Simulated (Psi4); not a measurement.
CF, charge +1, singlet, at a GFN2-xTB geometry (a state made from the parent by changing its charge), atoms displaced at random by about 0.03 Å a coordinate; PBE0/6-31G, gradient (Psi4 1.11).

The Psi4 input:
```
memory 2 GB

molecule mol {
1 1
  C    -0.007994   -0.053656   -0.668426
  F    -0.052211   -0.013649    0.433002
symmetry c1
no_reorient
no_com
}

set basis 6-31g
set reference rks

gradient('pbe0')
print_variables()
```

Question: Write the output that Psi4 gives for this input, abridged.

Answer: 
```
gradient() will perform analytic gradient computation.

   => Loading Basis Set <=

    Name: 6-31G
    Role: ORBITAL
    Keyword: BASIS

         ---------------------------------------------------------
                                   SCF
               by Justin Turney, Rob Parrish, Andy Simmonett
                          and Daniel G. A. Smith
                              RKS Reference
         ---------------------------------------------------------

  ==> Geometry <==

    Molecular point group: c1
    Full point group: C1

    Geometry (in Angstrom), charge = 1, multiplicity = 1:

       Center              X                  Y                   Z               Mass
    ------------   -----------------  -----------------  -----------------  -----------------
         C           -0.007994000000    -0.053656000000    -0.668426000000    12.000000000000
         F           -0.052211000000    -0.013649000000     0.433002000000    18.998403162730

  Running in c1 symmetry.

  Rotational constants: A =    262.01568  B =      1.88357  C =      1.87012 [cm^-1]
  Rotational constants: A = 7855032.52055  B =  56467.87939  C =  56064.84315 [MHz]
  Nuclear repulsion =   25.906172674830774

  Charge       = 1
  Multiplicity = 1
  Electrons    = 14
  Nalpha       = 7
  Nbeta        = 7

  ==> Algorithm <==

  SCF Algorithm Type is DF.
  DIIS enabled.
  MOM disabled.
  Fractional occupation disabled.
  Guess Type is SAD.
  Energy threshold   = 1.00e-08
  Density threshold  = 1.00e-08
  Integral threshold = 1.00e-12

  ==> Primary Basis <==

  Basis Set: 6-31G
    Blend: 6-31G
    Number of shells: 10
    Number of basis functions: 18
    Number of Cartesian functions: 18
    Spherical Harmonics?: false
    Max angular momentum: 1

  ==> DFT Potential <==

   => LibXC <=

    Version 7.1.2
    S. Lehtola, C. Steigemann, M. J. T. Oliveira, and M. A. L. Marques,  SoftwareX 7, 1–5 (2018) (10.1016/j.softx.2017.11.002)

   => Composite Functional: PBE0 <=

    PBE0 Hyb-GGA Exchange-Correlation Functional

    C. Adamo and V. Barone,  J. Chem. Phys. 110, 6158 (1999) (10.1063/1.478522)
    M. Ernzerhof and G. E. Scuseria,  J. Chem. Phys. 110, 5029 (1999) (10.1063/1.478401)

    Deriv               =              1
    GGA                 =           TRUE
    Meta                =          FALSE

    Exchange Hybrid     =           TRUE
    MP2 Hybrid          =          FALSE

   => Exchange Functionals <=

    0.7500   Perdew, Burke & Ernzerhof

   => Exact (HF) Exchange <=

    0.2500               HF

   => Correlation Functionals <=

    1.0000   Perdew, Burke & Ernzerhof

   => LibXC Density Thresholds  <==

    XC_HYB_GGA_XC_PBEH:  1.00E-15

   => Molecular Quadrature <=

    Radial Scheme          =       TREUTLER
    Pruning Scheme         =           NONE
    Nuclear Scheme         =       TREUTLER

    Blocking Scheme        =         OCTREE
    BS radius alpha        =              1
    Pruning alpha          =              1
    Radial Points          =             75
    Spherical Points       =            302
    Total Points           =          42814
    Total Blocks           =            366
    Max Points             =            255
    Max Functions          =             18
    Weights Tolerance      =       1.00E-15

   => Loading Basis Set <=

    Name: (6-31G AUX)
    Role: JKFIT
    Keyword: DF_BASIS_SCF

  ==> Integral Setup <==

  SCF_SUBTYPE=INCORE selected. In-core MEM_DF algorithm will be used.
  Using in-core AOs.

  ==> MemDFJK: Density-Fitted J/K Matrices <==

    J tasked:                   Yes
    K tasked:                   Yes
    wK tasked:                   No
    Algorithm:                 Core
    Schwarz Cutoff:           1E-12
    Mask sparsity (%):       0.0000
    Fitting Condition:        1E-10

   => Auxiliary Basis Set <=

  Basis Set: (6-31G AUX)
    Blend: CC-PVDZ-JKFIT
    Number of shells: 48
    Number of basis functions: 162
    Number of Cartesian functions: 162
[...]
  @DF-RKS Final Energy:  -137.20983323448633
    Total Energy =                       -137.2098332344863252
[...]
 Dipole Y            :          0.7719489           -0.8405067           -0.0685578
 Dipole Z            :         -0.1445454           -0.2145557           -0.3591011
 Magnitude           :                                                    0.3691824

 ------------------------------------------------------------------------------------

         ------------------------------------------------------------
                                   SCF GRAD
                          Rob Parrish, Justin Turney,
                       Andy Simmonett, and Alex Sokolov
         ------------------------------------------------------------

  ==> Geometry <==

    Molecular point group: c1
    Full point group: C1

    Geometry (in Angstrom), charge = 1, multiplicity = 1:

       Center              X                  Y                   Z               Mass
    ------------   -----------------  -----------------  -----------------  -----------------
         C           -0.007994000000    -0.053656000000    -0.668426000000    12.000000000000
         F           -0.052211000000    -0.013649000000     0.433002000000    18.998403162730

  Nuclear repulsion =   25.906172674830774

  ==> Basis Set <==

  Basis Set: 6-31G
    Blend: 6-31G
    Number of shells: 10
    Number of basis functions: 18
    Number of Cartesian functions: 18
    Spherical Harmonics?: false
    Max angular momentum: 1

  ==> DFJKGrad: Density-Fitted SCF Gradients <==

    Gradient:                    1
    J tasked:                  Yes
    K tasked:                  Yes
    wK tasked:                  No
    Integrals threads:           1
    Schwarz Cutoff:          1E-12
    Fitting Condition:       1E-10

   => Auxiliary Basis Set <=

  Basis Set: (6-31G AUX)
    Blend: CC-PVDZ-JKFIT
    Number of shells: 48
    Number of basis functions: 162
    Number of Cartesian functions: 162
    Spherical Harmonics?: false
    Max angular momentum: 3

  ==> DFT Potential <==

   => LibXC <=

    Version 7.1.2
    S. Lehtola, C. Steigemann, M. J. T. Oliveira, and M. A. L. Marques,  SoftwareX 7, 1–5 (2018) (10.1016/j.softx.2017.11.002)

   => Composite Functional: PBE0 <=

    PBE0 Hyb-GGA Exchange-Correlation Functional

    C. Adamo and V. Barone,  J. Chem. Phys. 110, 6158 (1999) (10.1063/1.478522)
    M. Ernzerhof and G. E. Scuseria,  J. Chem. Phys. 110, 5029 (1999) (10.1063/1.478401)

    Deriv               =              1
    GGA                 =           TRUE
    Meta                =          FALSE

    Exchange Hybrid     =           TRUE
    MP2 Hybrid          =          FALSE

   => Exchange Functionals <=

    0.7500   Perdew, Burke & Ernzerhof

   => Exact (HF) Exchange <=

    0.2500               HF

   => Correlation Functionals <=

    1.0000   Perdew, Burke & Ernzerhof

   => LibXC Density Thresholds  <==

    XC_HYB_GGA_XC_PBEH:  1.00E-15

   => Molecular Quadrature <=

    Radial Scheme          =       TREUTLER
    Pruning Scheme         =           NONE
    Nuclear Scheme         =       TREUTLER

    Blocking Scheme        =         OCTREE
    BS radius alpha        =              1
    Pruning alpha          =              1
    Radial Points          =             75
    Spherical Points       =            302
    Total Points           =          42814
    Total Blocks           =            366
    Max Points             =            255
    Max Functions          =             18
    Weights Tolerance      =       1.00E-15

  -Total Gradient:
     Atom            X                  Y                   Z
    ------   -----------------  -----------------  -----------------
       1       -0.008199079749     0.007418426929     0.204235837183
       2        0.008199847582    -0.007419121654    -0.204254963591

  Variable Map:
  ----------------------------------------------------------------------------
[...]
  Array Variable Map:
  ----------------------------------------------------------------------------
[...]
[...]
```
